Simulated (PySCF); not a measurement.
# Bonding in `[SiH3][SiH2]N[Si@H]1CN[SiH2]1`

Compound: CH₁₂N₂Si₄.
Atom-mapped SMILES: `[SiH3:1][SiH2:2][NH:3][Si@H:4]1[CH2:5][NH:6][SiH2:7]1` (hydrogens: H8, H9, H10 on Si1; H11, H12 on Si2; H13 on N3; H14 on Si4; H15, H16 on C5; H17 on N6; H18, H19 on Si7)

Geometry (GFN2-xTB, Å), atoms numbered from 1 in this order:
```xyz
19
CH12N2Si4 angstrom
Si     3.7991    0.1083   -0.7305
Si     2.0892    0.2830    0.8017
N      0.6061    0.2504   -0.0979
Si    -0.9920    0.5801    0.4911
C     -2.2722    0.4936   -0.9442
N     -3.1387   -0.5053   -0.3331
Si    -2.4688   -1.0814    1.1417
H      3.5497   -0.9034   -1.7679
H      4.0801    1.3501   -1.4585
H      5.0594   -0.2794   -0.0895
H      2.0691   -0.7893    1.8162
H      2.0331    1.5361    1.5629
H      0.6370   -0.2685   -0.9612
H     -0.9057    1.9127    1.1011
H     -1.8779    0.1503   -1.9076
H     -2.8198    1.4207   -1.1356
H     -3.9404   -0.8117   -0.8592
H     -2.1003   -2.5115    1.1074
H     -3.4169   -0.9254    2.2555
```

Bond orders from the PBE0/pcSseg-1 density (PySCF). The structure is a single GFN2-xTB conformer in the gas phase; no vibrational or solvent corrections.

(1) How far do the computed orders between heavy atoms stray from the drawn ones?

(2) Give the Mayer order of every bond between heavy atoms, beside its length.

Results:

(1) The largest departure is 0.128, at Si4–C5 (drawn single, 0.872). Drawn single, order below 0.88: Si4–C5 (0.872).

(2) 
| bond | drawn as | length (Å) | Mayer order |
| --- | --- | --- | --- |
| Si1–Si2 | single | 2.303 | 0.927 |
| Si2–N3 | single | 1.735 | 0.937 |
| N3–Si4 | single | 1.735 | 0.939 |
| Si4–C5 | single | 1.925 | 0.872 |
| C5–N6 | single | 1.457 | 0.947 |
| N6–Si7 | single | 1.719 | 1.029 |
| Si7–Si4 | single | 2.316 | 0.900 |

By pair of heavy elements: Si–Si: lowest Si7–Si4 (0.900, 2.316 Å), highest Si1–Si2 (0.927, 2.303 Å). N–Si: lowest Si2–N3 and N3–Si4 (0.937, 1.735 Å), highest N6–Si7 (1.029, 1.719 Å). Bonds named together lie within 0.004.

Task: And the bonds to hydrogen?

Result: H–Si: 0.89 to 0.93 (8 bonds); H–N: 0.92 to 0.93 (2 bonds); C–H: 0.94 to 0.95 (2 bonds).

Task: Sum the orders of all bonds at each heavy atom with more than one neighbour and set the sums beside the valence in the SMILES.

Result: Si1 3.724 (drawn 4), Si2 3.692 (drawn 4), N3 2.794 (drawn 3), Si4 3.627 (drawn 4), C5 3.713 (drawn 4), N6 2.908 (drawn 3), Si7 3.702 (drawn 4). Orders between atoms that aren't bonded are not in these sums.

The Mayer order sums products of elements of PS (density times overlap matrix) between the two atoms' basis functions, so it depends on the basis set.

The run behind these numbers computed NMR shieldings as well. Time: 2.2 min wall (grids of density and orbitals included); peak memory 0.94 GiB. Hardware: an Intel Xeon at 2.50 GHz with one thread (shared host).
